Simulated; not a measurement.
Compare A (`C[SiH]([SiH3])C=S`) with its isomer B (`C[SiH]1[SiH2]CS1`).

Isolated molecules relaxed with PBE0-D4/def2-TZVP; ΔE leaves out vibrations. CCSD(T)/CBS is the MP2 limit (def2-TZVPP, def2-QZVPP) plus CCSD(T) − MP2 in def2-TZVPP, frozen cores. Functionals use def2-TZVPP. B3LYP here is the variant with VWN-RPA as its local correlation; programs differ in this. One conformer a species, not always the lowest.

A:

```xyz
13

C    -0.4507   -1.1863   -1.3398
Si    0.1870   -0.5223    0.2817
Si   -1.1069    1.2578    1.1004
C     1.9297    0.1627    0.1040
S     2.6150    0.5241   -1.3118
H    -1.4702   -1.5616   -1.2275
H    -0.4465   -0.4033   -2.1000
H     0.1843   -2.0019   -1.6931
H     0.2325   -1.5801    1.3341
H    -1.1686    2.3426    0.0839
H    -2.4929    0.8036    1.3990
H    -0.5068    1.8040    2.3476
H     2.4939    0.3606    1.0215
```

B:

Z-matrix (Å, degrees):
```
C
Si 1 1.870
H 1 1.093 2 110.3
H 1 1.094 2 110.3 3 119.3
H 1 1.091 2 111.2 3 -120.2
Si 2 2.323 1 120.1 3 157.5
S 2 2.165 1 114.5 3 66.1
H 2 1.489 1 108.8 3 -59.7
C 6 1.899 2 84.7 1 -96.2
H 6 1.488 2 112.4 1 154.2
H 6 1.492 2 123.6 1 21.2
H 9 1.091 6 114.9 2 -135.6
H 9 1.091 6 113.8 2 98.2
```

Task: Which is lower in electronic energy at CCSD(T)/CBS, and by how much? (Best estimate.)

Result: Computed: B, by 133.6 kJ/mol.

Task: Give E(B) − E(A) in kJ/mol with r2SCAN-D4, ωB97M-V, B3LYP, CCSD/def2-TZVPP, B2PLYP, PBE-D4, MP2/def2-TZVPP. (Best estimate.)

Result: The calculation gave: r2SCAN-D4 -138.9, ωB97M-V -140.7, B3LYP -118.6, CCSD/def2-TZVPP -127.9, B2PLYP -124.9, PBE-D4 -138.2, MP2/def2-TZVPP -140.2. None reverses the order clearly.

Largest T1 diagnostic: 0.015.

The D4 term adds −3.8 kJ/mol with B3LYP and −1.5 kJ/mol with PBE0; it sums over pairs of atoms, weighted by their polarisabilities, and B3LYP, whose exchange is more repulsive, gets the larger term. From PBE to PBE0 (25 % exact exchange), in def2-TZVPP and without D4, E(B) − E(A) moves by −13.6 kJ/mol.

Wall times of runs on species here (13 atoms): PBE-D4/def2-TZVPP single point (2 runs), 3 s each; r2SCAN-D4/def2-TZVPP single point (2 runs), 5.5 s each; B97M-V/def2-TZVPP single point, 10 s; MP2/def2-QZVPP single point (2 runs), 23 to 30 s each; PBE0-D4/def2-TZVP relaxation (2 runs), 25 to 46 s each; CCSD(T)/def2-TZVPP single point (2 runs), 3.5 min each. They ran on 4 threads of Arm Neoverse V2 or Intel Xeon 6975P-C. The hosts were shared, and the program was a development build.
